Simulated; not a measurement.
Values are calculated unless marked as measured or tabulated.
Problem. Neutral moscovium, [Rn] 5f14 6d10 7s2 7p3. Code: a radial shooting solver on a logarithmic mesh with Libxc functionals. Model: non-relativistic Kohn-Sham, PBE, spin-polarised, spherical densities, point nucleus. Every spin shell is full or empty, so the densities are truly spherical. Functionals are evaluated on that one density, not self-consistently. Rank these orbital-free kinetic functionals by their error against the exact value of the orbitals, and give that value: Thomas-Fermi, TF + vW, TF + vW/9, revAPBEK, Thakkar, Pearson, PG1, Ernzerhof.

Solution. Exact: 43582.6 hartree. From best to worst, with 100 (|E| - |E exact|)/|E exact| (equal figures are ties): revAPBEK +0.16, Ernzerhof -0.45, TF + vW/9 -0.62, Pearson -0.74, Thakkar -0.87, Thomas-Fermi -4.10, PG1 +10.79, TF + vW +27.22.

The run behind this took 0.56 s on one thread (processor not recorded).
